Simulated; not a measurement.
Reaction (ligand exchange at the Si–C bond): `C[Si](C)(F)F` + HI → `C[Si](F)(F)I` + CH₄

Calculated with an electronic-structure code (gas phase, PBE0-D4/def2-TZVP geometries, no zero-point term in ΔE). CCSD(T)/CBS is the MP2 limit (def2-TZVPP, def2-QZVPP) plus CCSD(T) − MP2 in def2-TZVPP, frozen cores. This one scheme is used for every species. DFT in def2-TZVPP. B3LYP here is the variant with VWN-RPA as its local correlation; programs differ in this. HSE06 is defined as in plane-wave codes. Elements past krypton have def2 core potentials. For I outer-core shells are correlated without core-valence functions, which leaves a few kJ/mol of doubt a bond.

```csv
level,ΔE (kJ/mol),difference from CCSD(T)/CBS
LDA (SPW92),-73.0,7.7
PBE-D4,-81.0,-0.3
revPBE-D4,-80.6,0.1
BLYP-D4,-78.9,1.8
r2SCAN-D4,-80.8,-0.1
PBE0-D4,-80.4,0.3
B3LYP-D4,-78.8,1.9
r2SCANh-D4,-80.7,0.0
r2SCAN0-D4,-80.6,0.1
HSE06-D4,-80.9,-0.2
BHLYP-D4,-80.9,-0.2
CAM-B3LYP-D4,-73.2,7.5
ωB97X-V,-76.0,4.7
B2PLYP,-77.6,3.1
PBE-QIDH,-80.5,0.2
PBE,-78.9,1.8
revPBE,-80.1,0.6
BLYP,-75.1,5.6
r2SCAN,-80.6,0.1
PBE0,-78.5,2.2
B3LYP,-75.0,5.7
r2SCANh,-80.4,0.3
r2SCAN0,-80.1,0.6
HSE06,-78.9,1.8
BHLYP,-74.7,6.0
CAM-B3LYP,-70.8,9.9
RPA@PBE/def2-TZVPP,-67.9,12.8
MP2/def2-SVP,-73.2,7.5
CCSD/def2-SVP,-65.6,15.1
CCSD(T)/def2-SVP,-66.6,14.1
HF/def2-TZVPP,-76.0,4.7
MP2/def2-TZVPP,-83.0,-2.3
SCS-MP2/def2-TZVPP,-78.8,1.9
CCSD/def2-TZVPP,-70.9,9.8
CCSD(T)/def2-TZVPP,-72.6,8.1
HF/def2-QZVPP,-76.6,4.1
MP2/def2-QZVPP,-87.9,-7.2
SCS-MP2/def2-QZVPP,-83.2,-2.5
HF/CBS(def2),-76.7,4.0
MP2/CBS(def2),-91.1,-10.4
CCSD(T)/CBS,-80.7,0
```

Largest T1 diagnostic among the species: 0.011.

The D4 term adds −3.9 kJ/mol with B3LYP and −1.9 kJ/mol with PBE0; it sums over pairs of atoms, weighted by their polarisabilities, and B3LYP, whose exchange is more repulsive, gets the larger term. At CCSD(T), def2-SVP lies +14.1 kJ/mol from the extrapolated value and def2-TZVPP +8.1 kJ/mol.

CCSD(T)/CBS has its own doubt, a few kJ/mol and more with outer-core shells, so smaller differences from it don't rank the levels.

Wall-clock times of runs on species here (2 to 11 atoms): revPBE-D4/def2-TZVPP single point (4 runs), 0.25 to 1.9 s each; BHLYP-D4/def2-TZVPP single point (4 runs), 0.25 to 2.8 s each; r2SCAN-D4/def2-TZVPP single point (4 runs), 0.6 to 4.3 s each; r2SCANh-D4/def2-TZVPP single point (4 runs), 0.65 to 4.4 s each; PBE0-D4/def2-TZVP relaxation (4 runs), 0.85 to 18 s each; CCSD(T)/def2-TZVPP single point (4 runs), 0.55 s to 2.7 min each. They ran on 2 to 4 threads of AMD EPYC 9B45 or Arm Neoverse V2 (where recorded). Some hosts were shared, so the times are rough. The program was a development build.
